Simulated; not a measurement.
Nudged elastic band run: AlH9N2O

The input (input.yaml):

```yaml
crystal:
  periodic: [false, false, false]
  atoms:
    - { symbol: Al, position_ang: [-1.482951, -0.338531, -0.724545] }
    - { symbol: "N", position_ang: [0.356182, -1.160173, -0.613162] }
    - { symbol: H, position_ang: [-1.655553, -0.020999, -2.291508] }
    - { symbol: H, position_ang: [-2.435542, -1.453394, -0.064564] }
    - { symbol: H, position_ang: [0.594452, 1.175699, 0.941628] }
    - { symbol: O, position_ang: [-1.147762, 1.067213, 0.30251] }
    - { symbol: H, position_ang: [0.97287, -0.532481, -0.018323] }
    - { symbol: "N", position_ang: [1.550271, 0.786519, 1.009394] }
    - { symbol: H, position_ang: [0.794392, -1.261109, -1.528864] }
    - { symbol: H, position_ang: [0.340127, -2.085643, -0.184436] }
    - { symbol: H, position_ang: [-1.850108, 1.686533, 0.511601] }
    - { symbol: H, position_ang: [2.200961, 1.490218, 0.664726] }
    - { symbol: H, position_ang: [1.762661, 0.646148, 1.995543] }
basis:
  gaussian: { orbitals: def2-SVP }
hamiltonian:
  xc: pbe0
  dispersion: d4
neb:
  order_check: false
  images: 7
  f_tol: 0.05
  max_iterations: 60
  final_atoms:
    - { symbol: Al, position_ang: [-1.53900853, -0.36949932, -0.73389285] }
    - { symbol: "N", position_ang: [0.36364948, -1.09433205, -0.599745] }
    - { symbol: H, position_ang: [-1.72520635, -0.13814001, -2.31093502] }
    - { symbol: H, position_ang: [-2.40593292, -1.50745036, -0.00907098] }
    - { symbol: H, position_ang: [0.59136468, 1.23645055, 0.97909514] }
    - { symbol: O, position_ang: [-1.1510969, 1.05462288, 0.22755278] }
    - { symbol: H, position_ang: [0.8774637, -0.43808363, 0.01493092] }
    - { symbol: "N", position_ang: [1.5661868, 1.14743485, 1.28956856] }
    - { symbol: H, position_ang: [0.83953412, -1.12271738, -1.50175791] }
    - { symbol: H, position_ang: [0.42174503, -2.02578108, -0.18797739] }
    - { symbol: H, position_ang: [-1.78779488, 1.73752368, 0.44502057] }
    - { symbol: H, position_ang: [2.22774681, 1.19290022, 0.523172] }
    - { symbol: H, position_ang: [1.72134897, 0.32707163, 1.86403918] }
  initial_path:
    images:
      - { positions_ang: [[-1.482951, -0.338531, -0.724545], [0.356182, -1.160173, -0.613162], [-1.655553, -0.020999, -2.291508], [-2.435542, -1.453394, -0.064564], [0.594452, 1.175699, 0.941628], [-1.147762, 1.067213, 0.30251], [0.97287, -0.532481, -0.018323], [1.550271, 0.786519, 1.009394], [0.794392, -1.261109, -1.528864], [0.340127, -2.085643, -0.184436], [-1.850108, 1.686533, 0.511601], [2.200961, 1.490218, 0.664726], [1.762661, 0.646148, 1.995543]] }
      - { positions_ang: [[-1.50433797, -0.38168682, -0.74757801], [0.40186925, -1.18073305, -0.62077683], [-1.72369643, -0.03629617, -2.281689], [-2.46625217, -1.43161006, -0.04798787], [0.48571318, 1.16779566, 0.89094515], [-1.12187739, 1.11763802, 0.3073431], [1.00673655, -0.48601314, 0.03101771], [1.51261237, 0.76473926, 0.99812432], [0.86148601, -1.24805492, -1.52449041], [0.42355169, -2.1041264, -0.19691634], [-1.76534374, 1.76565501, 0.5607874], [2.17790189, 1.44783113, 0.6509798], [1.71163675, 0.60486147, 1.980241]] }
      - { positions_ang: [[-1.52572494, -0.42484265, -0.77061102], [0.44755651, -1.20129309, -0.62839167], [-1.79183986, -0.05159335, -2.27187], [-2.49696235, -1.40982612, -0.03141175], [0.37697436, 1.15989232, 0.84026229], [-1.09599278, 1.16806304, 0.3121762], [1.0406031, -0.43954528, 0.08035842], [1.47495374, 0.74295951, 0.98685465], [0.92858002, -1.23500083, -1.52011682], [0.50697639, -2.1226098, -0.20939669], [-1.68057947, 1.84477703, 0.6099738], [2.15484279, 1.40544426, 0.63723359], [1.66061249, 0.56357494, 1.96493899]] }
      - { positions_ang: [[-1.54711191, -0.46799847, -0.79364403], [0.49324376, -1.22185314, -0.6360065], [-1.85998328, -0.06689052, -2.26205099], [-2.52767252, -1.38804218, -0.01483562], [0.26823554, 1.15198898, 0.78957944], [-1.07010817, 1.21848806, 0.31700929], [1.07446965, -0.39307741, 0.12969913], [1.43729511, 0.72117977, 0.97558497], [0.99567403, -1.22194675, -1.51574323], [0.59040108, -2.14109319, -0.22187703], [-1.59581521, 1.92389904, 0.6591602], [2.13178368, 1.3630574, 0.62348739], [1.60958824, 0.52228841, 1.94963699]] }
      - { positions_ang: [[-1.56849888, -0.5111543, -0.81667704], [0.53893102, -1.24241318, -0.64362134], [-1.92812671, -0.08218769, -2.25223199], [-2.55838269, -1.36625824, 0.00174051], [0.15949673, 1.14408565, 0.73889658], [-1.04422356, 1.26891308, 0.32184239], [1.1083362, -0.34660955, 0.17903984], [1.39963647, 0.69940003, 0.96431529], [1.06276804, -1.20889266, -1.51136964], [0.67382577, -2.15957659, -0.23435738], [-1.51105095, 2.00302105, 0.7083466], [2.10872457, 1.32067053, 0.60974119], [1.55856399, 0.48100188, 1.93433498]] }
      - { positions_ang: [[-1.5611263, -0.47574055, -0.795981], [0.49511063, -1.2053929, -0.63265225], [-1.87739662, -0.09617577, -2.26690775], [-2.52027025, -1.40155627, -0.00096236], [0.26746371, 1.16717687, 0.79894622], [-1.0709419, 1.21534053, 0.29826999], [1.05061808, -0.36947807, 0.13801261], [1.44127406, 0.81140873, 1.04562861], [1.00695956, -1.18734884, -1.50896671], [0.61080559, -2.12612771, -0.22276238], [-1.58023693, 1.93664671, 0.64251509], [2.13848013, 1.28872795, 0.58809889], [1.59926023, 0.44251932, 1.91676103]] }
      - { positions_ang: [[-1.55375371, -0.44032681, -0.77528495], [0.45129025, -1.16837262, -0.62168317], [-1.82666653, -0.11016385, -2.28158351], [-2.48215781, -1.4368543, -0.00366524], [0.3754307, 1.1902681, 0.85899586], [-1.09766023, 1.16176798, 0.27469759], [0.99289995, -0.39234659, 0.09698538], [1.48291164, 0.92341744, 1.12694193], [0.95115108, -1.16580502, -1.50656377], [0.5477854, -2.09267883, -0.21116739], [-1.64942291, 1.87027237, 0.57668359], [2.16823569, 1.25678538, 0.5664566], [1.63995648, 0.40403675, 1.89918708]] }
      - { positions_ang: [[-1.54638112, -0.40491306, -0.7545889], [0.40746986, -1.13135233, -0.61071408], [-1.77593644, -0.12415193, -2.29625926], [-2.44404537, -1.47215233, -0.00636811], [0.48339769, 1.21335932, 0.9190455], [-1.12437857, 1.10819543, 0.25112518], [0.93518183, -0.41521511, 0.05595815], [1.52454922, 1.03542615, 1.20825524], [0.8953426, -1.1442612, -1.50416084], [0.48476521, -2.05922995, -0.19957239], [-1.7186089, 1.80389803, 0.51085208], [2.19799125, 1.2248428, 0.5448143], [1.68065272, 0.36555419, 1.88161313]] }
      - { positions_ang: [[-1.53900853, -0.36949932, -0.73389285], [0.36364948, -1.09433205, -0.599745], [-1.72520635, -0.13814001, -2.31093502], [-2.40593292, -1.50745036, -0.00907098], [0.59136468, 1.23645055, 0.97909514], [-1.1510969, 1.05462288, 0.22755278], [0.8774637, -0.43808363, 0.01493092], [1.5661868, 1.14743485, 1.28956856], [0.83953412, -1.12271738, -1.50175791], [0.42174503, -2.02578108, -0.18797739], [-1.78779488, 1.73752368, 0.44502057], [2.22774681, 1.19290022, 0.523172], [1.72134897, 0.32707163, 1.86403918]] }
```

Run as:

```bash
$ dft run input.yaml --threads 2 --pin off --max-ram 3072MiB --backend cpu --events-out ev --progress --plain --runs-dir out
```

Output, in part (warnings, iteration lines, the closing report on the highest movable image, with atoms numbered from 0):

```
NEB end point (image 0): max|allowed force component| = 1.818e-2 eV/Å (the criterion of neb.relax_end_points is 1.000e-2)
NEB end point (image 8): max|allowed force component| = 1.258e-2 eV/Å (the criterion of neb.relax_end_points is 1.000e-2)
NEB iter   1: max|band force component| = 7.054e0 eV/Å  barrier→ = 1.8391 eV  barrier← = 1.4391 eV  Δτ_max = 0.2000 Å  (223 SCF iters)
NEB iter   2: max|band force component| = 2.638e0 eV/Å  barrier→ = 0.8673 eV  barrier← = 0.4673 eV  Δτ_max = 0.2000 Å  (194 SCF iters)
NEB iter   3: max|band force component| = 1.778e0 eV/Å  barrier→ = 0.7369 eV  barrier← = 0.3369 eV  Δτ_max = 0.1644 Å  (193 SCF iters)
NEB iter   4: max|band force component| = 1.729e0 eV/Å  barrier→ = 0.5756 eV  barrier← = 0.1756 eV  Δτ_max = 0.0733 Å  (190 SCF iters)
NEB iter   5: max|band force component| = 1.022e0 eV/Å  barrier→ = 0.4000 eV  barrier← = 0.0000 eV  Δτ_max = 0.1624 Å  (186 SCF iters)
NEB iter   6: max|band force component| = 2.206e0 eV/Å  barrier→ = 0.4000 eV  barrier← = 0.0000 eV  Δτ_max = 0.0819 Å  (191 SCF iters)
NEB iter   7: max|band force component| = 6.838e-1 eV/Å  barrier→ = 0.4000 eV  barrier← = 0.0000 eV  Δτ_max = 0.1643 Å  (192 SCF iters)
NEB iter   8: max|band force component| = 4.142e-1 eV/Å  barrier→ = 0.3987 eV  barrier← = -0.0012 eV  CI = image 7  Δτ_max = 0.0842 Å  (183 SCF iters)
NEB iter   9: max|band force component| = 4.073e-1 eV/Å  barrier→ = 0.4032 eV  barrier← = 0.0033 eV  CI = image 7  Δτ_max = 0.0454 Å  (189 SCF iters)
NEB iter  10: max|band force component| = 6.270e-1 eV/Å  barrier→ = 0.4040 eV  barrier← = 0.0041 eV  CI = image 7  Δτ_max = 0.0187 Å  (180 SCF iters)
NEB iter  11: max|band force component| = 8.576e-2 eV/Å  barrier→ = 0.4041 eV  barrier← = 0.0041 eV  CI = image 7  Δτ_max = 0.0146 Å  (172 SCF iters)
NEB iter  12: max|band force component| = 3.559e-2 eV/Å  barrier→ = 0.4039 eV  barrier← = 0.0039 eV  CI = image 7  Δτ_max = 0.0000 Å  (323 SCF iters)
Total energy: -11758.13592000 eV, -432.1035251093 hartree
Atom 0 at    -1.526285    -0.362373    -0.728088 Å, force     0.001250     0.001136     0.001458 eV/Å
Atom 1 at     0.369611    -1.089886    -0.597920 Å, force    -0.006448     0.001086    -0.005132 eV/Å
Atom 2 at    -1.718657    -0.126041    -2.303884 Å, force    -0.000145     0.000693    -0.000554 eV/Å
Atom 3 at    -2.399400    -1.498880    -0.005456 Å, force     0.000282    -0.000783    -0.000219 eV/Å
Atom 4 at     0.560157     1.214306     0.960794 Å, force     0.012626     0.001256     0.003802 eV/Å
Atom 5 at    -1.156298     1.067608     0.235445 Å, force     0.004727     0.001924     0.003360 eV/Å
Atom 6 at     0.896290    -0.435889     0.019376 Å, force    -0.000020     0.002142     0.008105 eV/Å
Atom 7 at     1.537764     1.069798     1.233767 Å, force    -0.023455    -0.014906    -0.018042 eV/Å
Atom 8 at     0.844100    -1.125849    -1.500231 Å, force     0.000676    -0.000893    -0.000545 eV/Å
Atom 9 at     0.414789    -2.022682    -0.187619 Å, force     0.001481     0.000442     0.001722 eV/Å
Atom 10 at    -1.801513     1.747479     0.436234 Å, force    -0.003502    -0.002360    -0.003020 eV/Å
Atom 11 at     2.247110     1.220028     0.532237 Å, force     0.002249    -0.000849     0.017547 eV/Å
Atom 12 at     1.732331     0.342379     1.905345 Å, force     0.010281     0.011111    -0.008482 eV/Å
Dipole moment:     0.782267    -0.337241     0.022070 e Å
```

The forces met the threshold. The top lies less than 8 meV above the higher end, about what the thresholds resolve: that end is a shoulder or a very shallow well. A vibrational analysis at the climbing image gives one clearly imaginary mode, 402i cm⁻¹: a first-order saddle point.

Final band:

```
image  path coordinate (Å)  energy (kcal/mol)
    0                 0.00                0.0
    1                 0.13                0.0
    2                 0.26                0.1
    3                 0.40                0.5
    4                 0.53                1.9
    5                 0.66                5.2
    6                 0.80                8.3
    7                 0.93                9.3
    8                 1.06                9.2
```

Run time: 2 min on 2 threads of Intel(R) Xeon(R) 6975P-C (Granite Rapids) (shared host), peak memory 0.24 GiB.
